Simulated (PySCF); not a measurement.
**Dipole response of At⁻ (astatine, charge -1)**

[Rn], closed-shell 1S. Calculation: PySCF 2.14, in x2c-TZVPPall with one added diffuse shell each of s, p, d, f type (12s8p7d4f, 99 functions); the spin-free X2C one-electron Hamiltonian (Gaussian nucleus). Coupled (time-dependent) response in atomic units; α is the mean over directions.

```tsv
method	mean α (bohr³)	C₆ (like pair)	S(−4)
TPSSh	73.11	1246	918.9
```

S(−4) is the Cauchy moment in α(ω) = α(0) + S(−4) ω² + …

α(iu) at TPSSh:

```csv
u (hartree),α(iu) (bohr³)
0,73.11
0.0500,70.89
0.100,65.10
0.200,49.80
0.300,36.67
0.500,21.15
0.750,12.50
1.00,8.403
1.50,4.745
2.00,3.156
3.00,1.757
5.00,0.8005
```

A single London oscillator, α(iu) = α/(1 + u²/ω²), gives C₆ = (3/4) ω α². Matching the computed C₆ needs ω = 4 × 1246 / (3 × 73.11²) = 0.311 hartree.

For an ion, C₆ is the dispersion term alone; charge-induced terms of lower order in 1/R come first.

Spin-orbit coupling, which splits the p, d and f shells strongly at this Z, is absent.
